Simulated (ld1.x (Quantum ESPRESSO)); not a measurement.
# Building the TM potential for P (Z = 15) (PBE, scalar-relativistic).

Input for ld1.x (Quantum ESPRESSO) 7.5:

```
&input
   title='P', zed=15., rel=1, dft='PBE', iswitch=3,
   config='[Ne] 3s2 3p1',
   nld=2, rlderiv=0.65, eminld=-17.0, emaxld=5.0, deld=0.04
 /
 &inputp
   pseudotype=2, tm=.true., lloc=0,
   nlcc=.true.,
   file_pseudopw='P.UPF', file_wfcaegen='ae.wfc', file_wfcncgen='nc.wfc', file_beta='beta', file_chi='chi'
 /
2
2P  2  1   6.00   0.00  0.50  0.50  0.0
2S  1  0   2.00   0.00  0.60  0.60  0.0
 &test
   configts(1)='2s2 2p6 3s2 3p1'
 /
```

Command:

```bash
ld1.x < P.in > P.out
```

Resulting log (shortened: banner, matrices, multipoles, cross overlaps and the repeated all-electron block are left out):

```
Program LD1 v.7.5
     --------------------------- All-electron run ----------------------------

     P
     scalar relativistic calculation

     atomic number is 15.00
     dft =PBE   lsd =0 sic =0 latt =0  beta=0.20 tr2=1.0E-14
     Exchange-correlation= PBE
                           (   1   4   3   4   0   0   0)
     mesh =1147 r(mesh) = 101.18493 a.u. xmin = -7.00 dx = 0.01250
     1 Ry =  13.60569312 eV, c = 137.03599908

     n l     nl                  e(Ry)          e(Ha)          e(eV)
     1 0     1S 1( 2.00)      -154.9630       -77.4815     -2108.3789
     2 0     2S 1( 2.00)       -14.5179        -7.2590      -197.5263
     2 1     2P 1( 6.00)       -10.8844        -5.4422      -148.0898
     3 0     3S 1( 2.00)        -2.4957        -1.2479       -33.9561
     3 1     3P 1( 1.00)        -1.7842        -0.8921       -24.2751

     final scf error:  7.3E-15 reached in  21 iterations

     Etot =    -681.683248 Ry,    -340.841624 Ha,   -9274.773073 eV

     Ekin =     683.916636 Ry,     341.958318 Ha,    9305.159869 eV
     Encl =   -1604.490922 Ry,    -802.245461 Ha,  -21830.211108 eV
     Eh   =     283.668249 Ry,     141.834125 Ha,    3859.503146 eV
     Exc  =     -44.777210 Ry,     -22.388605 Ha,    -609.224979 eV

     normalization and overlap integrals

     s(1S/1S) =  1.000000  <r> =   0.1036  <r2> =    0.0144  r(max) =   0.0675
     s(2S/2S) =  1.000000  <r> =   0.5191  <r2> =    0.3212  r(max) =   0.4187
     s(2P/2P) =  1.000000  <r> =   0.4842  <r2> =    0.2942  r(max) =   0.3559
     s(3S/3S) =  1.000000  <r> =   1.7434  <r2> =    3.4850  r(max) =   1.5173
     s(3P/3P) =  1.000000  <r> =   1.9714  <r2> =    4.5138  r(max) =   1.6769

     ------------------------ End of All-electron run ------------------------

     --------------------- Generating NC pseudopotential ---------------------

      Generating local pot.: lloc=0, matching radius rcloc =   0.6000

      Computing core charge for nlcc:

       r > 0.14 : true rho core
       r < 0.14 : rho core = a sin(br)/r    a=  86.53  b=  17.19

      Integrated core pseudo-charge :   4.17

      Wfc   2P  rcut= 0.505  Using Troullier-Martins method

     ------------------- End of pseudopotential generation -------------------

     Computing logarithmic derivative in   0.65261
     Computing logarithmic derivative in   0.65261
     Computing the partial wave expansion
       no projector for channel:   0
     R is outside the sphere for l=    1 j= 0.00

     ---------------------- Testing the pseudopotential ----------------------

     P
     scalar relativistic calculation

     atomic number is 15.00   valence charge is 13.00
     dft =PBE   lsd =0 sic =0 latt =0  beta=0.20 tr2=1.0E-14
     mesh =1147 r(mesh) = 101.18493 xmin = -7.00 dx = 0.01250

     n l     nl             e AE (Ry)        e PS (Ry)    De AE-PS (Ry)
     1 0     2S   1( 2.00)      -14.51792      -14.51824        0.00032
     2 1     2P   1( 6.00)      -10.88440      -10.88485        0.00046
     2 0     3S   1( 2.00)       -2.49572       -2.51457        0.01885  !
     3 1     3P   1( 1.00)       -1.78418       -1.78740        0.00322

     eps = 6.0E-15  iter = 13

     Etot =    -681.683248 Ry,    -340.841624 Ha,   -9274.773073 eV
     Etotps =  -258.310389 Ry,    -129.155195 Ha,   -3514.491885 eV

     Ekin =     192.341664 Ry,      96.170832 Ha,    2616.941655 eV
     Encl =    -467.937957 Ry,    -233.968978 Ha,   -6366.620241 eV
     Ehrt =     154.946720 Ry,      77.473360 Ha,    2108.157527 eV
     Ecxc =     -35.824460 Ry,     -17.912230 Ha,    -487.416614 eV
     (Ecc =      -8.724698 Ry,      -4.362349 Ha,    -118.705569 eV)
     Epseu=    -101.836356 Ry,     -50.918178 Ha,   -1385.554212 eV

     ---------------------- End of pseudopotential test ----------------------
```

A Bessel basis up to 400 Ry misses an occupied level by 0.02 Ry, so cutoffs and ghosts were not judged. ld1.x takes every shell without a wave as core, so the model core holds the 3p, 3s electrons as well and exchange and correlation see them twice. This cancels in the reference configuration, but the file is broken for other ones, and its errors say nothing about a proper core correction.

Generation and configuration tests took about 2.2 s on one core of a shared server CPU.

Transferability test of the new file with ld1.x, input:

```
&input
   title='P', zed=15., rel=1, dft='PBE', iswitch=2,
   config='[Ne] 3s2 3p1'
 /
 &test
   file_pseudo='P.UPF', nconf=8,
   configts(1)='2s2 2p6 3s2 3p1',
   configts(2)='2s2 2p6 3s2 3p3',
   configts(3)='2s2 2p6 3s2 3p2',
   configts(4)='2s2 2p6 3s2 3p0',
   configts(5)='2s2 2p6 3s1 3p3',
   configts(6)='2s2 2p6 3s2 3p2.5',
   configts(7)='2s2 2p6 3s1 3p4',
   configts(8)='2s2 2p6 3s1 3p0'
 /
```

```bash
ld1.x < P.test.in > P.test.out
```

Pseudopotential blocks of its output, shortened (energy terms left out; the distinct warnings before each block abridged to one line each):

```
     BEWARE! Errors in PS-KS equations
     ---------------------- Testing the pseudopotential ----------------------

     n l     nl             e AE (Ry)        e PS (Ry)    De AE-PS (Ry)
     1 0     2S   1( 2.00)      -14.51792      -14.51824        0.00032
     2 1     2P   1( 6.00)      -10.88440      -10.88485        0.00046
     2 0     3S   1( 2.00)       -2.49572       -2.51457        0.01885  !
     3 1     3P   1( 1.00)       -1.78418       -1.78740        0.00322

     eps = 6.4E-16  iter = 15

     Etot =    -681.683247 Ry,    -340.841624 Ha,   -9274.773072 eV
     Etotps =  -258.310388 Ry,    -129.155194 Ha,   -3514.491869 eV

     ---------------------- End of pseudopotential test ----------------------

          ---------------------- Testing the pseudopotential ----------------------

     n l     nl             e AE (Ry)        e PS (Ry)    De AE-PS (Ry)
     1 0     2S   1( 2.00)      -12.78814      -12.78011       -0.00803  !
     2 1     2P   1( 6.00)       -9.15012       -9.14320       -0.00692  !
     2 0     3S   1( 2.00)       -1.02672       -1.01406       -0.01266  !
     3 1     3P   1( 3.00)       -0.40475       -0.37772       -0.02703  !

     eps = 6.4E-15  iter = 12

     Etot =    -683.805637 Ry,    -341.902819 Ha,   -9303.649656 eV
     Etotps =  -260.400995 Ry,    -130.200497 Ha,   -3542.936021 eV
     dEtot_ae =      -2.122390 Ry
     dEtot_ps =      -2.090607 Ry,   Delta E=      -0.031783 Ry

     ---------------------- End of pseudopotential test ----------------------

          BEWARE! Errors in PS-KS equations
     ---------------------- Testing the pseudopotential ----------------------

     n l     nl             e AE (Ry)        e PS (Ry)    De AE-PS (Ry)
     1 0     2S   1( 2.00)      -13.56972      -13.56329       -0.00643  !
     2 1     2P   1( 6.00)       -9.93320       -9.92751       -0.00568  !
     2 0     3S   1( 2.00)       -1.71157       -1.70855       -0.00302
     3 1     3P   1( 2.00)       -1.04479       -1.02687       -0.01792  !

     eps = 7.6E-15  iter = 13

     Etot =    -683.090526 Ry,    -341.545263 Ha,   -9293.920070 eV
     Etotps =  -259.709362 Ry,    -129.854681 Ha,   -3533.525874 eV
     dEtot_ae =      -1.407278 Ry
     dEtot_ps =      -1.398974 Ry,   Delta E=      -0.008305 Ry

     ---------------------- End of pseudopotential test ----------------------

          BEWARE! Errors in PS-KS equations
     ---------------------- Testing the pseudopotential ----------------------

     n l     nl             e AE (Ry)        e PS (Ry)    De AE-PS (Ry)
     1 0     2S   1( 2.00)      -15.61064      -15.61953        0.00890  !
     2 1     2P   1( 6.00)      -11.98189      -11.98998        0.00809  !
     2 0     3S   1( 2.00)       -3.35247       -3.40820        0.05573  !
     3 1     3P   1( 0.00)       -2.59815       -2.63766        0.03952  !

     eps = 9.9E-15  iter = 10

     Etot =    -679.497469 Ry,    -339.748735 Ha,   -9245.034047 eV
     Etotps =  -256.104694 Ry,    -128.052347 Ha,   -3484.481873 eV
     dEtot_ae =       2.185778 Ry
     dEtot_ps =       2.205694 Ry,   Delta E=      -0.019916 Ry

     ---------------------- End of pseudopotential test ----------------------

          BEWARE! Errors in PS-KS equations
     ---------------------- Testing the pseudopotential ----------------------

     n l     nl             e AE (Ry)        e PS (Ry)    De AE-PS (Ry)
     1 0     2S   1( 2.00)      -13.67887      -13.67593       -0.00294
     2 1     2P   1( 6.00)      -10.04133      -10.04044       -0.00089
     2 0     3S   1( 1.00)       -1.76236       -1.76204       -0.00032
     3 1     3P   1( 3.00)       -1.08858       -1.07133       -0.01725  !

     eps = 6.6E-15  iter = 14

     Etot =    -682.420191 Ry,    -341.210095 Ha,   -9284.799698 eV
     Etotps =  -259.023088 Ry,    -129.511544 Ha,   -3524.188653 eV
     dEtot_ae =      -0.736943 Ry
     dEtot_ps =      -0.712700 Ry,   Delta E=      -0.024243 Ry

     ---------------------- End of pseudopotential test ----------------------

          ---------------------- Testing the pseudopotential ----------------------

     n l     nl             e AE (Ry)        e PS (Ry)    De AE-PS (Ry)
     1 0     2S   1( 2.00)      -13.15603      -13.14781       -0.00822  !
     2 1     2P   1( 6.00)       -9.51858       -9.51132       -0.00726  !
     2 0     3S   1( 2.00)       -1.35452       -1.34506       -0.00946  !
     3 1     3P   1( 2.50)       -0.71036       -0.68632       -0.02404  !

     eps = 2.2E-15  iter = 15

     Etot =    -683.528192 Ry,    -341.764096 Ha,   -9299.874819 eV
     Etotps =  -260.136442 Ry,    -130.068221 Ha,   -3539.336594 eV
     dEtot_ae =      -1.844944 Ry
     dEtot_ps =      -1.826054 Ry,   Delta E=      -0.018891 Ry

     ---------------------- End of pseudopotential test ----------------------

          ---------------------- Testing the pseudopotential ----------------------

     n l     nl             e AE (Ry)        e PS (Ry)    De AE-PS (Ry)
     1 0     2S   1( 2.00)      -12.90101      -12.89536       -0.00565  !
     2 1     2P   1( 6.00)       -9.26213       -9.25876       -0.00337
     2 0     3S   1( 1.00)       -1.07856       -1.06816       -0.01040  !
     3 1     3P   1( 4.00)       -0.44625       -0.41940       -0.02685  !

     eps = 3.1E-15  iter = 14

     Etot =    -683.178392 Ry,    -341.589196 Ha,   -9295.115554 eV
     Etotps =  -259.758308 Ry,    -129.879154 Ha,   -3534.191821 eV
     dEtot_ae =      -1.495145 Ry
     dEtot_ps =      -1.447920 Ry,   Delta E=      -0.047225 Ry

     ---------------------- End of pseudopotential test ----------------------

          ---------------------- Testing the pseudopotential ----------------------

     n l     nl             e AE (Ry)        e PS (Ry)    De AE-PS (Ry)
     1 0     2S   1( 2.00)      -16.91264      -16.93932        0.02667  !
     2 1     2P   1( 6.00)      -13.28883      -13.31531        0.02648  !
     2 0     3S   1( 1.00)       -4.29705       -4.41549        0.11843  !
     3 1     3P   1( 0.00)       -3.50109       -3.60181        0.10073  !

     eps = 6.0E-16  iter = 12

     Etot =    -675.675139 Ry,    -337.837569 Ha,   -9193.028591 eV
     Etotps =  -252.197415 Ry,    -126.098707 Ha,   -3431.320630 eV
     dEtot_ae =       6.008109 Ry
     dEtot_ps =       6.112973 Ry,   Delta E=      -0.104865 Ry

     ---------------------- End of pseudopotential test ----------------------
```
